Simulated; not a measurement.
Consider the formal exchange of groups at the Se–Ga bond: `[OH][Ga]([OH])[SeH]` + `O=CC[SiH3]` → `O=CC([SiH3])[SeH]` + `[OH][GaH][OH]`.

Program: an electronic-structure code. Geometries: PBE0-D4/def2-TZVP. ΔE: electronic, gas phase. CCSD(T)/CBS adds triple-zeta CCSD(T) − MP2 to the extrapolated MP2 energy (def2 sets, frozen cores). DFT in def2-TZVPP. For Ga, Se outer-core shells are correlated without core-valence functions, which leaves a few kJ/mol of doubt a bond. Scalar relativity is left out up to krypton. Each species was taken in one conformer, which may not be the lowest.

```csv
level,ΔE (kJ/mol),difference from CCSD(T)/CBS
PBE-D4,128.0,-9.3
PBE0-D4,137.4,0.1
ωB97X-V,138.2,0.9
PBE,132.3,-5.0
r2SCAN,137.7,0.4
PBE0,141.0,3.7
HF/def2-TZVPP,165.7,28.4
MP2/def2-TZVPP,134.5,-2.8
CCSD/def2-TZVPP,143.0,5.7
CCSD(T)/def2-TZVPP,138.1,0.8
HF/def2-QZVPP,164.3,27.0
MP2/def2-QZVPP,133.6,-3.7
SCS-MP2/def2-QZVPP,136.4,-0.9
HF/CBS(def2),164.1,26.8
MP2/CBS(def2),133.8,-3.5
CCSD/CBS(def2),142.3,5.0
CCSD(T)/CBS,137.3,0
```

Largest T1 diagnostic among the species: 0.015.

In def2-TZVPP, CCSD(T) changes the Hartree–Fock value by −27.6 kJ/mol (the triples alone add −4.9 kJ/mol) and MP2 changes it by −31.2 kJ/mol. From PBE to PBE0 (25 % exact exchange), in def2-TZVPP and without D4, ΔE moves by +8.8 kJ/mol. The D4 term adds −7.1 kJ/mol with B3LYP and −3.6 kJ/mol with PBE0; it sums over pairs of atoms, weighted by their polarisabilities, and B3LYP, whose exchange is more repulsive, gets the larger term.

B3LYP here is the variant with VWN-RPA as its local correlation; programs differ in this.

CCSD(T)/CBS has its own doubt, a few kJ/mol and more with outer-core shells, so smaller differences from it don't rank the levels.

Wall-clock times of runs on species here (6 to 11 atoms): PBE-D4/def2-TZVPP single point (4 runs), 1 to 3.6 s each on 2 to 4 threads; CCSD(T)/def2-TZVPP single point (4 runs), 7 s to 5.5 min each on 2 to 4 threads, plus one NVIDIA H100 GPU for one of the runs. They ran on AMD EPYC 7R13 or Arm Neoverse V1. The hosts and some GPUs were shared, so the times are rough. The program was a development build.
